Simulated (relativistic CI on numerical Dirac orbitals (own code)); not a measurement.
# Line list: Electric-dipole lines, Fm LXVI

These numbers are calculated, not measured: Dirac-Coulomb-Breit CI, KLI orbitals optimised for each configuration, QED by a radiative potential, unscaled Slater integrals (own radial code, finite nucleus).

Configuration list (outside the closed core [Ar] 3d10): 4s2 4p5, 4s2 4p4 4d, 4s 4p6, 4s2 4p4 4f, 4s 4p5 4d, 4s 4p5 4f, 4s2 4p3 4d 4f, 4s 4p4 4d2, 4p6 4d, 4p6 4f, 4s 4p4 4f2, 4p5 4d2, 4p4 4d3, 4p4 4d2 4f. Double excitations out of closed p, d and f shells are left out; levels of such configurations are missing from the list, as are those of other unlisted configurations, and high levels can miss mixing partners.

```tsv
λ vac (nm)	Lower	Upper	A (s⁻¹)	log gf	S velocity/length
1.6266	4s2 4p5 2P°_3/2 [1]	4s2 4p4 4d 2P_1/2 [33]	2.44e+13	0.29	0.90
1.6310	4s2 4p5 2P°_3/2 [1]	4s2 4p4 4d 2P_3/2 [32]	1.54e+13	0.39	0.87
1.6346	4s2 4p5 2P°_3/2 [1]	4s2 4p4 4d 2D_5/2 [31]	1.53e+13	0.57	0.91
1.6451	4s2 4p5 2P°_1/2 [13]	4s2 4p4 4d 2D_3/2 [161]	1.16e+13	0.27	0.90
1.7645	4s2 4p4 4d 4D_3/2 [2]	4s 4p5 4d 2P°_1/2 [76]	7.72e+12	-0.14	1.04
1.7678	4s2 4p4 4d 2F_7/2 [7]	4s 4p5 4d 2F°_7/2 [115]	3.27e+12	0.09	1.07
1.7716	4s2 4p4 4d 4D_5/2 [3]	4s 4p5 4d 2D°_3/2 [79]	7.57e+12	0.15	1.05
1.7722	4s2 4p4 4d 4F_9/2 [8]	4s 4p5 4d 2F°_7/2 [115]	8.21e+12	0.49	1.04
1.7791	4s2 4p4 4d 4P_1/2 [4]	4s 4p5 4d 2P°_1/2 [76]	7.40e+12	-0.15	1.05
1.7804	4s2 4p4 4d 2F_7/2 [5]	4s 4p5 4d 2F°_5/2 [77]	1.06e+13	0.48	1.05
1.8037	4s2 4p4 4d 2D_5/2 [12]	4s 4p5 4d 2P°_3/2 [130]	1.02e+13	0.30	1.07
1.8076	4s2 4p4 4d 2D_5/2 [10]	4s 4p5 4d 2D°_5/2 [121]	8.86e+12	0.42	1.10
1.8146	4s2 4p4 4d 2D_3/2 [6]	4s 4p5 4d 2D°_3/2 [79]	6.58e+12	0.11	1.11
1.8152	4s2 4p4 4d 2P_1/2 [9]	4s 4p5 4d 2D°_3/2 [110]	5.79e+12	0.06	1.06
1.8182	4s2 4p4 4d 2D_3/2 [6]	4s 4p5 4d 2F°_5/2 [77]	4.33e+12	0.11	1.09
1.8190	4s2 4p4 4d 2F_7/2 [7]	4s 4p5 4d 4D°_7/2 [103]	2.58e+12	0.01	1.07
1.8223	4s2 4p4 4d 4D_3/2 [2]	4s 4p5 4d 4D°_5/2 [62]	2.09e+12	-0.21	1.06
1.8237	4s2 4p4 4d 4F_9/2 [8]	4s 4p5 4d 4D°_7/2 [103]	2.51e+12	0.00	1.07
1.8287	4s2 4p4 4d 2F_7/2 [7]	4s 4p5 4d 2D°_5/2 [98]	6.15e+12	0.27	1.08
1.8366	4s2 4p4 4d 4D_3/2 [2]	4s 4p5 4d 4P°_3/2 [58]	2.70e+12	-0.26	1.06
1.8369	4s2 4p4 4d 4D_5/2 [3]	4s 4p5 4d 4D°_5/2 [62]	5.02e+12	0.18	1.07
1.8394	4s2 4p4 4d 2F_7/2 [5]	4s 4p5 4d 4F°_7/2 [63]	5.95e+12	0.38	1.10
1.8605	4s2 4p5 2P°_3/2 [1]	4s 4p6 2S_1/2 [20]	6.99e+12	-0.14	1.07
1.8636	4s2 4p4 4d 4F_9/2 [8]	4s 4p5 4d 4F°_9/2 [91]	5.45e+12	0.45	1.12
1.8666	4s2 4p4 4d 2D_5/2 [12]	4s 4p5 4d 2F°_7/2 [115]	3.29e+12	0.14	1.14
3.1505	4s2 4p4 4d 4D_5/2 [3]	4s2 4p4 4f 4F°_7/2 [16]	8.33e+11	0.00	1.17
3.1514	4s2 4p4 4d 4D_3/2 [2]	4s2 4p4 4f 2F°_5/2 [14]	6.09e+11	-0.26	1.12
3.1519	4s2 4p4 4d 2F_7/2 [5]	4s2 4p4 4f 2G°_9/2 [18]	1.17e+12	0.24	1.22
3.1524	4s2 4p4 4d 2D_3/2 [6]	4s2 4p4 4f 2F°_5/2 [19]	9.99e+11	-0.05	1.16
3.2265	4s2 4p5 2P°_1/2 [13]	4s2 4p4 4d 2P_1/2 [41]	4.23e+12	0.12	0.77
3.2743	4s2 4p5 2P°_1/2 [13]	4s2 4p4 4d 2D_3/2 [40]	3.16e+12	0.31	0.80
3.2943	4s2 4p4 4f 2F°_7/2 [24]	4s2 4p3 4d 4f 2G_9/2 [124]	1.57e+12	0.41	0.74
3.2954	4s2 4p5 2P°_3/2 [1]	4s2 4p4 4d 2D_5/2 [12]	2.81e+12	0.44	0.83
3.2996	4s2 4p4 4f 2G°_9/2 [18]	4s2 4p3 4d 4f 2H_11/2 [100]	2.29e+12	0.65	0.77
3.3065	4s2 4p4 4f 2F°_5/2 [14]	4s2 4p3 4d 4f 2F_5/2 [94]	1.30e+12	0.11	0.76
3.3103	4s2 4p4 4f 2G°_9/2 [21]	4s2 4p3 4d 4f 4G_11/2 [117]	1.10e+12	0.34	0.78
3.3404	4s2 4p4 4f 4G°_11/2 [22]	4s2 4p3 4d 4f 4H_13/2 [116]	1.81e+12	0.63	0.78
3.3459	4s2 4p5 2P°_3/2 [1]	4s2 4p4 4d 2P_3/2 [11]	2.04e+12	0.14	0.73
3.3506	4s2 4p4 4f 4F°_7/2 [16]	4s2 4p3 4d 4f 2G_9/2 [96]	1.27e+12	0.33	0.78
3.3712	4s2 4p4 4f 2F°_5/2 [19]	4s2 4p3 4d 4f 2G_7/2 [109]	1.23e+12	0.22	0.78
3.4601	4s2 4p4 4f 2F°_7/2 [26]	4s2 4p3 4d 4f 2G_9/2 [122]	1.25e+12	0.35	0.82
3.4958	4s2 4p4 4f 2G°_9/2 [21]	4s2 4p3 4d 4f 4G_11/2 [104]	8.01e+11	0.25	0.83
3.7592	4s2 4p4 4d 2F_7/2 [7]	4s2 4p4 4f 2G°_9/2 [21]	6.36e+11	0.13	1.20
3.7613	4s2 4p4 4d 4F_9/2 [8]	4s2 4p4 4f 4G°_11/2 [22]	7.54e+11	0.28	1.24
3.7747	4s2 4p4 4d 2D_5/2 [10]	4s2 4p4 4f 2F°_7/2 [26]	6.28e+11	0.03	1.20
```

Terms are leading LS components. Brackets give the number of a level in order of energy, since labels repeat. The list gives strong lines, with weight on those to low levels, among the lowest 200 of 2463 levels, so that lines to higher ones, which can be the strongest, are missing. Levels whose partners in the same complex of configurations lie outside the list can be far off, and so can their lines. Rates are taken at the computed energies, electric ones in the length gauge. A velocity-to-length ratio far from 1 marks an uncertain rate.

At this charge energies of transitions that change n are usually good to better than 1 %, and those within a shell (Δn = 0) to a few per cent.

LS names give the leading component of a level, which can be under half, so a name can repeat, a term be missing and a line seem to break the LS rules.

Cost: the calculation behind this took 1.2 s of wall time on one thread of Intel Xeon 6975P-C (Granite Rapids). The host was shared with other jobs, which can slow a run.
